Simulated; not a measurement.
A nudged elastic band was laid between two geometries of B₂H₅NO (9 atoms, charge 0, multiplicity 1).

All numbers below come from an electronic-structure code, RKS PBE0-D4/def2-SVP.

- movable images: 7
- climbing image: yes
- spring: 5.0 eV/Å²
- optimiser: quadratic models (default)
- start path: IDPP
- force threshold: 0.05 eV/Å
- iteration limit: 55
- end points: relaxed

Image 0:

```xyz
9
Properties=species:S:1:pos:R:3
B -0.474 1.535 -0.963
O 0.289 0.656 -0.282
B -0.120 -0.564 0.243
N 0.807 -1.312 0.960
H 0.053 2.551 -1.359
H -1.650 1.304 -1.163
H -1.250 -0.965 0.080
H 1.758 -0.998 1.111
H 0.586 -2.207 1.373
```

Image 8:

```xyz
9
Properties=species:S:1:pos:R:3
B -0.474 1.532 -0.968
O 0.294 0.640 -0.309
B -0.111 -0.580 0.216
N 0.799 -1.297 0.986
H 0.059 2.539 -1.378
H -1.659 1.322 -1.134
H -1.224 -1.010 0.009
H 0.581 -2.190 1.404
H 1.734 -0.956 1.174
```

Task: What changes between the two ends?

Result: No bond is made or broken. The dihedral O2–B3–N4–H8 goes from 0 to 180°. The two ends are copies of one structure, up to a mirror image or an exchange of like atoms.

Task: Give the energies along the band, and the barrier.

Result: The forces met the threshold. The highest image is number 4 of 0 to 8, 24.8 kcal/mol above the ends, which have the same energy within 2 meV. A vibrational analysis at the climbing image gives one clearly imaginary mode, 599i cm⁻¹: a first-order saddle point.

```tsv
image	path coordinate (Å)	energy (kcal/mol)	dihedral O2–B3–N4–H8 (°)
0	0.00	0.0	0
1	0.48	2.0	-7
2	0.95	9.8	-16
3	1.43	20.1	-32
4	1.91	24.8	-57
5	2.39	20.0	-89
6	2.87	9.8	-125
7	3.35	2.0	-160
8	3.83	0.0	180
```

Task: What is the geometry of the highest image?

Result: 
```xyz
9
Properties=species:S:1:pos:R:3
B -0.596 1.562 -0.691
O 0.174 0.646 -0.041
B -0.086 -0.707 0.065
N 0.794 -1.570 0.834
H -0.206 2.706 -0.708
H -1.630 1.222 -1.223
H -1.068 -1.133 -0.507
H 1.750 -1.500 0.477
H 0.867 -1.227 1.794
```

Task: What are the harmonic wavenumbers there?

Result: 599i, 89, 231, 260, 462, 698, 732, 961, 1056, 1071, 1076, 1110, 1202, 1315, 1377, 1551, 2561, 2600, 2669, 3517, 3585 cm⁻¹.

The run took 4.6 min on 1 thread of Intel(R) Xeon(R) Platinum 8259CL CPU @ 2.50GHz (Skylake/Cascade Lake) (shared host), peak memory 0.18 GiB.
